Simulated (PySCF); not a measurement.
# Quadrupole couplings in Ag(en)(CN)2 (N#[C][Ag]1([C]#N)<-[NH2]CC[NH2]->1, C₄H₈AgN₄)

Geometry:
```tsv
atom	x (Å)	y (Å)	z (Å)
Ag1	-1.016	-1.033	0.053
N2	1.273	-0.729	0.018
C3	1.587	0.638	-0.383
C4	0.627	1.615	0.279
N5	-0.753	1.262	-0.035
H6	1.608	-0.947	0.956
H7	1.667	-1.435	-0.602
H8	2.627	0.927	-0.151
H9	1.478	0.704	-1.478
H10	0.750	1.563	1.373
H11	0.886	2.647	-0.019
H12	-1.026	1.549	-0.975
H13	-1.432	1.675	0.603
C14	-3.067	-0.765	0.118
N15	-4.173	-0.402	0.158
C16	-0.713	-3.082	0.074
N17	-0.349	-4.188	0.069
```

Spin multiplicity 2.

Level of theory for the field gradients with picture change: PBE0/pcH-1 (dyall-v2z on Ag), 2c X2C, spin–orbit coupling included (SNSO), isolated molecule, finite nuclei, PBE0-D3(BJ)/def2-SVP geometry (PySCF 2.14 with density-fitted X2C routines).

Quadrupole moments (barn): 14N 0.02044.

Q: Give Vzz, the asymmetry η and eQq/h.

A: 
```csv
nucleus,atoms,Vzz (au),η,eQq/h (MHz)
14N,N2/N5,-0.772,0.25,-3.71
14N,N15/N17,-0.944,0.05,-4.53
```

Q: What do the heavy atoms' gradients become without picture change?

A: 
```csv
atoms,with picture change,without
Ag1,1.530,1.893
```

Vzz in au. Without picture change the untransformed operator acts on decoupled orbitals, whose amplitude near the nucleus is too large.

Time and hardware: the PySCF run behind this (17 atoms in its input) needed 24 min on one thread of Arm Neoverse V1, with a peak memory of 2.2 GiB. The host was shared with other jobs, which can slow a run.
